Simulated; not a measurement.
Gas-phase electronic energies from the program, PBE0-D4/def2-TZVP geometries. CCSD(T)/CBS is the MP2 limit (def2-TZVPP, def2-QZVPP) plus CCSD(T) − MP2 in def2-TZVPP, frozen cores. This one scheme is used for every species. DFT in def2-TZVPP. B3LYP here is the variant with VWN-RPA as its local correlation; programs differ in this. def2 core potentials past Kr. For Sn outer-core shells are correlated without core-valence functions, which leaves a few kJ/mol of doubt a bond. One conformer a species, not always the lowest.

Reaction (cleavage of the Sn–Al bond): `[CH3][AlH][SnH2][SiH3]` + H₂S → `[SiH3][SnH2][SH]` + `[CH3][AlH2]`

| species | B3LYP-D4 energy (Eh) |
| --- | --- |
| `[CH3][AlH][SnH2][SiH3]` | -789.90943 |
| H₂S | -399.42766 |
| `[SiH3][SnH2][SH]` | -905.75625 |
| `[CH3][AlH2]` | -283.58502 |

Problem. Work out ΔE.

Solution. ΔE = (-905.75625) + (-283.58502) − (-789.90943) − (-399.42766) = -0.00418 Eh = -0.11 eV. CCSD(T)/CBS gives -0.08 eV.

Largest T1 diagnostic among the species: 0.013.

In def2-TZVPP, CCSD(T) changes the Hartree–Fock value by +0.17 eV (the triples alone add +0.01 eV) and MP2 changes it by +0.13 eV.

Wall times of runs on species here (3 to 13 atoms): PBE0-D4/def2-TZVPP single point (4 runs), 0.25 to 6 s each on 2 to 4 threads; CCSD(T)/def2-QZVPP single point (2 runs), 8 s to 6.2 min each on 2 threads. They ran on AMD EPYC or Arm Neoverse V1 (where recorded). Some hosts were shared, so the times are rough. The program was a development build.
